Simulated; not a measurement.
The actinium ion Ac+, configuration [Rn] 7s2. Calculated with a radial shooting solver on a logarithmic mesh with Libxc functionals: non-relativistic Kohn-Sham, TPSS, spin-polarised, spherical densities, point nucleus; meta-GGA in the generalised Kohn-Sham scheme; relativity is left out, which matters for an element this heavy.

Unscreened Slater integrals over Kohn-Sham orbitals (hartree). They are taken over the spin-up orbitals.

F0(7s,7s): 0.20664
F0(7s,6p): 0.25217
G1(7s,6p): 0.018587
F0(7s,6s): 0.25539
G0(7s,6s): 0.011038
F0(6p,6p): 0.44881
F2(6p,6p): 0.24713
F0(6p,6s): 0.47243
G1(6p,6s): 0.32485
F0(6s,6s): 0.50157

Timing: the calculation behind this needed 0.15 s (wall time) on one thread (processor not recorded).
